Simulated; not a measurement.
A nudged elastic band was laid between two geometries of C₄H₉FOSi (16 atoms, charge 0, multiplicity 1).

Theory: RKS BLYP-D4/6-31G*.

```yaml
movable_images: 7
climbing_image: yes
spring: 5.0 eV/Å²
optimiser: quadratic models (default)
start_path: IDPP
force_threshold: 0.03 eV/Å
iteration_limit: 60
end_points: relaxed
```

Initial state:

```xyz
16
Properties=species:S:1:pos:R:3
C -0.356 -2.684 -0.869
C 0.257 -1.495 -0.938
F 1.615 -1.403 -1.105
O -0.365 -0.294 -0.913
C 0.286 0.789 -0.134
C -0.472 2.070 -0.501
Si 0.231 0.386 1.750
H 0.208 -3.604 -1.017
H -1.430 -2.729 -0.698
H 1.333 0.868 -0.473
H -0.440 2.236 -1.591
H -1.528 2.012 -0.193
H -0.011 2.939 -0.004
H 0.889 -0.923 2.035
H 0.953 1.469 2.493
H -1.193 0.341 2.204
```

Final state:

```xyz
16
Properties=species:S:1:pos:R:3
C 0.598 -2.660 -0.810
C 0.792 -1.335 -0.875
F 2.052 -0.804 -0.961
O -0.189 -0.405 -0.925
C 0.018 0.840 -0.143
C -1.099 1.791 -0.585
Si -0.011 0.459 1.747
H 1.440 -3.344 -0.896
H -0.412 -3.053 -0.707
H 0.997 1.260 -0.427
H -1.060 1.948 -1.676
H -2.093 1.388 -0.331
H -0.983 2.769 -0.090
H -1.362 -0.060 2.125
H 1.032 -0.546 2.106
H 0.257 1.730 2.493
```

Problem. Which bonds break or form, and what moves?

Solution. No bond is made or broken. The dihedral O4–C5–Si7–H14 goes from 57 to -63°. The two ends are copies of one structure, up to a mirror image or an exchange of like atoms.

Problem. Give the energies along the band, and the barrier.

Solution. The run converged. The highest image is number 4 of 0 to 8, 0.054 eV above the ends, which have the same energy within 2 meV. A vibrational analysis at the climbing image gives one clearly imaginary mode, 91i cm⁻¹: a first-order saddle point.

```json
{"image": "0", "path coordinate (Å)": "0.00", "energy (eV)": "0.000", "dihedral O4–C5–Si7–H14 (°)": "57"}
{"image": "1", "path coordinate (Å)": "0.78", "energy (eV)": "0.010", "dihedral O4–C5–Si7–H14 (°)": "40"}
{"image": "2", "path coordinate (Å)": "1.55", "energy (eV)": "0.031", "dihedral O4–C5–Si7–H14 (°)": "21"}
{"image": "3", "path coordinate (Å)": "2.33", "energy (eV)": "0.045", "dihedral O4–C5–Si7–H14 (°)": "1"}
{"image": "4", "path coordinate (Å)": "3.10", "energy (eV)": "0.054", "dihedral O4–C5–Si7–H14 (°)": "-19"}
{"image": "5", "path coordinate (Å)": "3.65", "energy (eV)": "0.047", "dihedral O4–C5–Si7–H14 (°)": "-30"}
{"image": "6", "path coordinate (Å)": "4.20", "energy (eV)": "0.024", "dihedral O4–C5–Si7–H14 (°)": "-42"}
{"image": "7", "path coordinate (Å)": "4.75", "energy (eV)": "0.005", "dihedral O4–C5–Si7–H14 (°)": "-53"}
{"image": "8", "path coordinate (Å)": "5.29", "energy (eV)": "0.000", "dihedral O4–C5–Si7–H14 (°)": "-63"}
```

Problem. What is the geometry of the highest image?

Solution. 
```xyz
16
Properties=species:S:1:pos:R:3
C 0.442 -2.666 -0.962
C 0.733 -1.367 -0.806
F 2.000 -0.958 -0.467
O -0.129 -0.343 -0.986
C 0.060 0.876 -0.162
C -1.111 1.790 -0.540
Si 0.133 0.476 1.736
H 1.229 -3.414 -0.901
H -0.581 -2.969 -1.179
H 1.009 1.343 -0.477
H -1.144 1.938 -1.632
H -2.077 1.362 -0.223
H -0.995 2.773 -0.056
H -0.461 -0.873 1.974
H 1.535 0.504 2.254
H -0.668 1.505 2.472
```

Problem. What are the harmonic wavenumbers there?

Solution. 91i, 47, 78, 149, 238, 264, 300, 352, 417, 547, 563, 604, 638, 672, 686, 729, 790, 891, 895, 919, 933, 967, 1004, 1043, 1111, 1228, 1267, 1319, 1395, 1402, 1474, 1498, 1699, 2175, 2195, 2208, 2973, 2977, 3041, 3050, 3138, 3229 cm⁻¹.

The band took 14 iterations and roughly 7 core-minutes.

The run took 3.6 min on 2 threads of Intel(R) Xeon(R) Platinum 8488C (Sapphire Rapids), on a shared host, peak memory 0.21 GiB.
